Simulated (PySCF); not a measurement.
The group X on cyclopropyl-X is varied. Isolated molecules, 0 K electronic values unless said otherwise. One relaxed conformer stands for each flexible species; it need not be the lowest. Strings in code marks are SMILES.

These are M06-2X/def2-TZVP // B3LYP-D3(BJ)/def2-TZVP in PySCF values and carry that method's errors. Delta-SCF ions had no search for a lower state. Excitations are Tamm–Dancoff values on a coarser integration grid. The basis has no diffuse functions, so Rydberg states are missing or too high.

| species | S1 excitation (TDA) (eV) | vertical ionisation energy (Delta-SCF) (eV) | HOMO–LUMO gap (eV) | S1 oscillator strength |
|---|---|---|---|---|
| X = methoxy (`C1C(C1)OC` (C–O–C–C torsion 83°)) | 7.86 | 9.62 | 10.81 | 0.019 |
| X = amino (`C1C(C1)N`) | ___ | 9.53 | ___ | 0.015 |
| X = silyl | 8.15 | 10.54 | ___ | ___ |
| X = methylthio (`C1(SC)CC1` (C–S–C–C torsion 76°)) | 5.46 | ___ | 9.16 | ___ |
| X = vinyl | 7.31 | 9.05 | 9.31 | 0.720 |
| X = methylamino (`CNC1CC1` (C–N–C–C torsion 157°)) | 6.68 | 8.89 | 9.90 | 0.007 |
| X = thioformyl (`S=CC1CC1` (S–C–C–C torsion 147°)) | ___ | 8.57 | 6.49 | ___ |
| X = AlH2 | 5.04 | 9.86 | 8.05 | 0.002 |

**Question.** Some entries are withheld; supply them.

**Answer.** 
- X = amino (`C1C(C1)N`), S1 excitation (TDA) (eV): 6.90
- X = amino (`C1C(C1)N`), HOMO–LUMO gap (eV): 10.24
- X = silyl, HOMO–LUMO gap (eV): 10.99
- X = silyl, S1 oscillator strength: 0.000
- X = methylthio (`C1(SC)CC1` (C–S–C–C torsion 76°)), vertical ionisation energy (Delta-SCF) (eV): 8.59
- X = methylthio (`C1(SC)CC1` (C–S–C–C torsion 76°)), S1 oscillator strength: 0.001
- X = thioformyl (`S=CC1CC1` (S–C–C–C torsion 147°)), S1 excitation (TDA) (eV): 2.46
- X = thioformyl (`S=CC1CC1` (S–C–C–C torsion 147°)), S1 oscillator strength: 0.000
